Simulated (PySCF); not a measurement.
Cu, charge +1, singlet.

The PySCF input:
```python
from pyscf import gto, scf, dft, tdscf

mol = gto.Mole()
mol.atom = '''
    Cu    0.000000    0.000000    0.000000
'''
mol.basis = 'def2-svp'
mol.charge = 1
mol.spin = 0
mol.verbose = 3
mol.build()

mf = dft.RKS(mol)
mf.xc = 'bhandhlyp'
mf.kernel()
td = mf.TDDFT()
td.nstates = 5
td.kernel(x0=td.get_init_guess(mf, 13), nstates=5)
td.analyze()
```

**Question.** What does this run give for the HOMO energy, HOMO-LUMO gap, total energy, number of basis functions?

**Answer.** 
```yaml
HOMO energy: -17.66 eV
HOMO-LUMO gap: 8.79 eV
total_energy: -1639.9237 Eh
number_of_basis_functions: 31
```
